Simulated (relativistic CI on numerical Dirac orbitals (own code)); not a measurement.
## Bk⁴⁺: 5f valence photoemission

Computed with this model: Dirac-Coulomb-Breit CI, separate exchange-only KLI orbitals for each configuration, a model potential for QED, valence Slater integrals scaled by 0.8, multiplet model of photoemission in the sudden approximation; configurations [Rn] 5f7 → [Rn] 5f6; 80 K; Lorentzian 0.14 eV and Gaussian 0.3 eV FWHM. Energies are those of the free ion, without screening or charge transfer. The energies are binding energies and can lie tens of eV above those of solids. S is read from ⟨S²⟩ = S(S + 1).

Field parameters in Wybourne normalisation; cubic f-shell fields have B⁴₄ = √(5/14) B⁴₀ and B⁶₄ = −√(7/2) B⁶₀. The field is a parameter set, without covalency.

Computed curve for Oh, B40 = 9860, B60 = 2860 cm⁻¹, scaled to 100 at the maximum (points under 2 are left out and the grid is thinned):

```json
{"Energy (eV)": "52.7", "Intensity": "3.5"}
{"Energy (eV)": "52.8", "Intensity": "6.1"}
{"Energy (eV)": "52.9", "Intensity": "8.5"}
{"Energy (eV)": "53.0", "Intensity": "8.7"}
{"Energy (eV)": "53.2", "Intensity": "6.2"}
{"Energy (eV)": "53.3", "Intensity": "8.6"}
{"Energy (eV)": "53.4", "Intensity": "14.7"}
{"Energy (eV)": "53.5", "Intensity": "21.6"}
{"Energy (eV)": "53.6", "Intensity": "23.4"}
{"Energy (eV)": "53.7", "Intensity": "20.3"}
{"Energy (eV)": "53.9", "Intensity": "26.0"}
{"Energy (eV)": "54.0", "Intensity": "35.1"}
{"Energy (eV)": "54.1", "Intensity": "39.2"}
{"Energy (eV)": "54.2", "Intensity": "36.3"}
{"Energy (eV)": "54.3", "Intensity": "34.6"}
{"Energy (eV)": "54.4", "Intensity": "41.1"}
{"Energy (eV)": "54.5", "Intensity": "50.1"}
{"Energy (eV)": "54.7", "Intensity": "59.9"}
{"Energy (eV)": "54.8", "Intensity": "71.5"}
{"Energy (eV)": "54.9", "Intensity": "83.2"}
{"Energy (eV)": "55.0", "Intensity": "89.7"}
{"Energy (eV)": "55.1", "Intensity": "95.5"}
{"Energy (eV)": "55.2", "Intensity": "100.0"}
{"Energy (eV)": "55.4", "Intensity": "68.8"}
{"Energy (eV)": "55.5", "Intensity": "41.4"}
{"Energy (eV)": "55.6", "Intensity": "22.7"}
{"Energy (eV)": "55.7", "Intensity": "15.4"}
{"Energy (eV)": "55.8", "Intensity": "14.8"}
{"Energy (eV)": "55.9", "Intensity": "15.3"}
{"Energy (eV)": "56.0", "Intensity": "13.2"}
{"Energy (eV)": "56.2", "Intensity": "5.8"}
{"Energy (eV)": "56.3", "Intensity": "4.0"}
{"Energy (eV)": "56.4", "Intensity": "3.4"}
{"Energy (eV)": "56.5", "Intensity": "3.5"}
{"Energy (eV)": "56.6", "Intensity": "3.9"}
{"Energy (eV)": "56.7", "Intensity": "4.3"}
{"Energy (eV)": "56.9", "Intensity": "4.2"}
{"Energy (eV)": "57.0", "Intensity": "3.7"}
{"Energy (eV)": "57.1", "Intensity": "3.0"}
{"Energy (eV)": "57.2", "Intensity": "2.4"}
```

The ground state has S = 3.24, and the centroid lies at 54.83 eV.
